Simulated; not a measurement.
Values are calculated unless marked as measured or tabulated.
Numerical settings for neutral nobelium, [Rn] 5f14 7s2. Code: a radial shooting solver on a logarithmic mesh with Libxc functionals. Model: Dirac Kohn-Sham, PBEsol, spin-unpolarised, spherical densities, finite nucleus; Fermi nuclear charge, rms radius 5.9 fm (estimated from 0.836 A^(1/3) + 0.57 fm). The defaults (mesh step 0.008 in ln r, mesh end at 40 bohr or more with all orbitals vanishing there, Anderson mixing 0.5 over 9 steps, residual threshold near 1e-9 with the energy settled to 1e-9 hartree or 1e-11 of itself, here a cap of 64 iterations) give E = -36751.212 hartree and 7s1/2 at -4.166 eV in 16 iterations. Run on one thread of a shared host, so times are rough (Arm Neoverse V2): 0.2 s of CPU time, 0.2 s wall, 16 iterations on 2440 mesh points. Changes against that run (0 stands for a change within the tolerance of the run):

| setting | iterations | converged | E (mhartree) | e(7s1/2) (meV) | CPU (s) |
|---|---|---|---|---|---|
| mesh step in ln r 0.012 | 16 | yes | 0 | 0 | 0.14 |
| mesh step in ln r 0.03 | 16 | yes | +0.0332 | 0 | 0.06 |
| mesh step in ln r 0.05 | 16 | yes | +0.697 | +0.00401 | 0.04 |
| mesh end (bohr) 8 | 16 | yes | +10.1 | +398 | 0.19 |
| mesh end (bohr) 1 | 14 | level above zero | +4.69e+05 | +1.81e+06 | 0.13 |
| residual threshold 1e-13 | 22 | yes | 0 | 0 | 0.24 |
| residual threshold 1e-16 | 64 | no | 0 | 0 | 0.4 |
| mixing 1.5 | 26 | yes | 0 | 0 | 0.32 |
| linear mixing, mixing 0.05 | 64 | no | +1.93 | -78.9 | 0.69 |
| linear mixing, mixing 0.5 | 63 | yes | 0 | 0 | 0.62 |
| mixing history 3 | 19 | yes | 0 | 0 | 0.22 |
| iteration cap 3 | 3 | no | +171 | -491 | 0.06 |

Settled on a wrong energy, with an occupied level pushed above zero by the early mesh end: mesh end (bohr) 1 (+469 hartree). Apart from these: settings that end as converged yet miss the energy by more than 1 mhartree: mesh end (bohr) 8 (+0.0101 hartree). A mesh that ends early acts as a hard wall.
